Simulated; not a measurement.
Reaction (cleavage of the Ge–Ge bond): `[F][GeH2][GeH3]` + `BNC=C` → `B[N]([GeH3])C=C` + `[F][GeH3]`

Computed with an electronic-structure code on PBE0-D4/def2-TZVP structures; ΔE is electronic, products minus reactants. CBS: MP2 limit from def2 TZ/QZ plus the TZ coupled-cluster correction, frozen cores. Functionals use def2-TZVPP. B3LYP here is the variant with VWN-RPA as its local correlation; programs differ in this. For Ge outer-core shells are correlated without core-valence functions, which leaves a few kJ/mol of doubt a bond. Scalar relativity is left out up to krypton. Each species was taken in one conformer, which may not be the lowest.

Q: Is it downhill or uphill in electronic energy at CCSD(T)/CBS, and by how much? (An estimate is asked.)

A: Computed: Uphill: ΔE = +0.28 eV.

Q: What do these levels give: PBE-D4, ωB97M-V, B2PLYP, PBE, PBE0, B3LYP, HF/def2-TZVPP, MP2/def2-TZVPP, SCS-MP2/def2-TZVPP, CCSD(T)/def2-TZVPP, MP2/def2-QZVPP, SCS-MP2/def2-QZVPP? (Estimate.)

A: Computed: PBE-D4 0.47, ωB97M-V 0.34, B2PLYP 0.36, PBE 0.53, PBE0 0.49, B3LYP 0.48, HF/def2-TZVPP 0.33, MP2/def2-TZVPP 0.19, SCS-MP2/def2-TZVPP 0.19, CCSD(T)/def2-TZVPP 0.25, MP2/def2-QZVPP 0.21, SCS-MP2/def2-QZVPP 0.21 eV.

Largest T1 diagnostic among the species: 0.013.

In def2-TZVPP, CCSD(T) changes the Hartree–Fock value by −0.08 eV (the triples alone add −0.03 eV) and MP2 changes it by −0.14 eV. The D4 term adds −0.09 eV with B3LYP and −0.05 eV with PBE0; it sums over pairs of atoms, weighted by their polarisabilities, and B3LYP, whose exchange is more repulsive, gets the larger term. From PBE to PBE0 (25 % exact exchange), in def2-TZVPP and without D4, ΔE moves by −0.04 eV.

Wall-clock times of runs on species here (5 to 13 atoms): PBE-D4/def2-TZVPP single point (4 runs), 1.1 to 9.5 s each on 2 to 4 threads, plus one NVIDIA H100 GPU for one of the runs; PBE0-D4/def2-TZVP vibrational analysis (3 runs), 36 to 56 s each on 2 to 4 threads. They ran on various AMD EPYC and Arm Neoverse processors (where recorded). Some hosts and some GPUs were shared with other jobs. The program was a development build.
